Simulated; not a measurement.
Values are calculated unless marked as measured or tabulated.
Dispersion coefficients C6 (hartree bohr^6) between ground-configuration atoms and ions, from the Casimir-Polder integral (3/pi) of alpha_A(iw) alpha_B(iw). Code: a radial shooting solver on a logarithmic mesh with Libxc functionals. Model: scalar-relativistic Kohn-Sham, LB94 model potential, spin-unpolarised, spherical densities, finite nucleus; Fermi nuclear charge, rms radius of each element as measured or else 0.836 A^(1/3) + 0.57 fm. Response by self-consistent Sternheimer equations with the Hartree and adiabatic LDA kernel, the relativistic mass of each level held fixed and spin-orbit coupling left out. For heavy and open-shell atoms this level of theory can miss by tens of per cent.

| C6 | Sn | Te3+ | Te+ | Sr+ | Er | Gd2+ |
|---|---|---|---|---|---|---|
| Sn | 473.5 |  |  |  |  |  |
| Te3+ | 140.3 | 48.78 |  |  |  |  |
| Te+ | 278.8 | 90.96 | 174.5 |  |  |  |
| Sr+ | 441.6 | 122.6 | 248.3 | 431.1 |  |  |
| Er | 763.3 | 206.2 | 422.1 | 752.0 | 1317 |  |
| Gd2+ | 166.0 | 57.95 | 107.6 | 146.0 | 245.3 | 69.07 |

Static polarisabilities (bohr^3): Sn ([Kr] 4d10 5s2 5p2) 47.26, Te3+ ([Kr] 4d10 5s2 5p1) 9.447, Te+ ([Kr] 4d10 5s2 5p3) 21.13, Sr+ ([Kr] 5s1) 58.40, Er ([Xe] 4f12 6s2) 104.7, Gd2+ ([Xe] 4f7 5d1) 11.73. The combination rule 2 Ca Cb / ((alpha_b/alpha_a) Ca + (alpha_a/alpha_b) Cb) gives 194.9 for Te3+-Er, against 206.2 from the integral.

Time and hardware: 6 timed runs behind this needed 1.2 to 10 s of wall time each (median 1.4 s), on one thread (processor not recorded).
